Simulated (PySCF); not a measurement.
Molecule: SMILES C=C(F)[SiH2]N, C₂H₆FNSi.

Geometry:
```csv
atom,x (Å),y (Å),z (Å)
C1,-1.731,-0.477,-0.383
C2,-0.952,0.604,-0.422
F3,-1.468,1.799,-0.766
Si4,0.893,0.631,-0.021
N5,1.324,-0.884,0.688
H6,-1.284,-1.434,-0.111
H7,-2.797,-0.427,-0.620
H8,1.121,1.839,0.834
H9,1.700,0.776,-1.268
H10,1.048,-1.126,1.632
H11,2.193,-1.334,0.428
```

Spin–spin couplings on one PBE0-D3(BJ)/def2-SVP geometry, PySCF, gas phase, non-relativistic, equivalent pairs averaged (spin–dipole term only in couplings to heteroatoms); isotopes ¹³C, ¹⁹F, ²⁹Si, ¹H, ¹⁵N; functional B3LYP.

Question: How do the couplings (Hz) change with the basis set? Times are CPU seconds on shared hosts with different chips, so compare them loosely. Far from the basis limit: 6-31G*, pcJ-0, def2-TZVP, cc-pVTZ.

Answer: 
```tsv
basis set	functions	¹J(C2,F3)	¹J(Si4,H8)	¹J(C1,H6)	¹J(C1,H7)	¹J(C2,Si4)	¹J(C1,C2)	¹J(N5,H10)	core-s
6-31G*	86	-262.2	-186.1	175.2	167.1	-90.8	83.6	-76.8	7.4
pcJ-0	87	-428.3	-223.3	155.5	148.0	-79.3	54.3	-68.6	15
def2-TZVP	197	-396.1	-178.7	167.6	157.9	-83.9	74.4	-76.3	47
cc-pVTZ	238	-346.6	-164.4	158.5	150.7	-84.4	88.5	-68.6	63
```

The Fermi-contact term samples the wavefunction at the nucleus, which is why sets with added tight s functions (names with J) are made for couplings.

Hardware used for the timed runs behind this: one thread of Arm Neoverse N1 or Arm Neoverse V1. The machines were shared with other jobs.
